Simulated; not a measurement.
Reactions of AlH5OS2Si (`[SiH3][O][Al]([SH])[SH]`).

Program: an electronic-structure code. Geometries: PBE0-D4/def2-TZVP. ΔE: electronic, gas phase. CCSD(T)/CBS adds triple-zeta CCSD(T) − MP2 to the extrapolated MP2 energy (def2 sets, frozen cores). Functionals use def2-TZVPP. Elements past krypton have def2 core potentials. For Br, In, Sn, Te outer-core shells are correlated without core-valence functions, which leaves a few kJ/mol of doubt a bond. Scalar relativity is left out up to krypton. Each species was taken in one conformer, which may not be the lowest.

```tsv
reaction	CCSD(T)/CBS(def2) (eV)
`[SiH3][O][Al]([SH])[SH]` + `NB(N)Br` → `[SH][Al]([SH])[Br]` + `NB(N)O[SiH3]`	-0.32
`[SiH3][O][Al]([SH])[SH]` + `BN(C)[SiH3]` → `CN([SiH3])B[SiH3]` + `[OH][Al]([SH])[SH]`	?
`[SiH3][O][Al]([SH])[SH]` + `O=C[TeH]` → `O=C[Te][SiH3]` + `[OH][Al]([SH])[SH]`	0.50
`[SiH3][O][Al]([SH])[SH]` + `[CH3][SnH2][AlH2]` → `[CH3][SnH]([AlH2])[SiH3]` + `[OH][Al]([SH])[SH]`	?
`[SiH3][O][Al]([SH])[SH]` + `[SiH3]OB(S)Cl` → `[SH][Al]([SH])[Cl]` + `[SiH3]OB(S)O[SiH3]`	-0.43
`[SiH3][O][Al]([SH])[SH]` + `B[SiH2]N` → `B[SiH2]N[SiH3]` + `[OH][Al]([SH])[SH]`	0.57
`[SiH3][O][Al]([SH])[SH]` + `NB(F)F` → `FB(F)N[SiH3]` + `[OH][Al]([SH])[SH]`	0.69
`[SiH3][O][Al]([SH])[SH]` + `[NH2][In]([OH])[SH]` → `[NH2][In]([SH])[O][SiH3]` + `[OH][Al]([SH])[SH]`	0.02
```

Fill in the missing values. (Best estimate.)

The program gave: `[SiH3][O][Al]([SH])[SH]` + `BN(C)[SiH3]` → `CN([SiH3])B[SiH3]` + `[OH][Al]([SH])[SH]`: +1.35 eV; `[SiH3][O][Al]([SH])[SH]` + `[CH3][SnH2][AlH2]` → `[CH3][SnH]([AlH2])[SiH3]` + `[OH][Al]([SH])[SH]`: +0.77 eV.

Largest T1 diagnostic: 0.016, for `O=C[TeH]`.

Wall times of runs on species here (5 to 15 atoms): PBE0-D4/def2-TZVPP single point (20 runs), 1.2 to 15 s each on 2 to 4 threads, plus one NVIDIA H100 GPU for one of the runs; PBE0-D4/def2-TZVP vibrational analysis (16 runs), 34 s to 3.9 min each on 2 to 4 threads. They ran on various AMD EPYC, Arm Neoverse and Intel Xeon processors (where recorded). Some hosts and some GPUs were shared with other jobs. The program was a development build.
